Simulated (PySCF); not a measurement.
**Substituent chemical shifts**

Parent skeleton `[CH:1]#[C:2][C:3]1=[CH:4][CH2:5][SiH2:6]1`; one hydrogen on atom 1 is replaced by X. Hydrogens on one atom are averaged.

- shielding tensors at PBE0/pcSseg-1 (GIAO)
- GFN2-xTB geometry
- run in PySCF
- no relativistic terms, one averaged value for each set of equivalent atoms, in vacuum, one conformer

Scale: TMS for ¹³C (σ = 186.93 ppm) and ²⁹Si (σ = 349.16 ppm) and ¹H (σ = 31.72 ppm) (reference shieldings calculated alike).

Parent (X = H): C1 89.9, C2 85.4, C3 134.8, C4 168.8, C5 19.0, Si6 -34.3, H(C4) 7.38, H(C5) 1.94, H(Si6) 5.06 ppm. Effects are Δδ = δ(X) − δ(H), positive for deshielding.

**Question.** Order these by the shift of C3, most shielded first.
A. X = CH=NH
B. X = CH2NH2
C. X = CN

**Answer.** C (-3.6 ppm), A (-1.6 ppm), B (+0.5 ppm).

**Question.** Order these by the shift of C2, most shielded first.
A. X = CN
B. X = CH2NH2
C. X = CH=NH
D. X = tBu
E. X = ethynyl

**Answer.** E (-10.5 ppm), A (-4.5 ppm), D (-0.4 ppm), B (+2.8 ppm), C (+11.5 ppm).

Cost: 7 timed runs behind this (PBE0/pcSseg-1 NMR shielding; inputs of 12 to 24 atoms) took 26 to 67 s of wall time each (median 44 s), on one thread of various Arm Neoverse processors. The hosts were shared, so the times are rough.
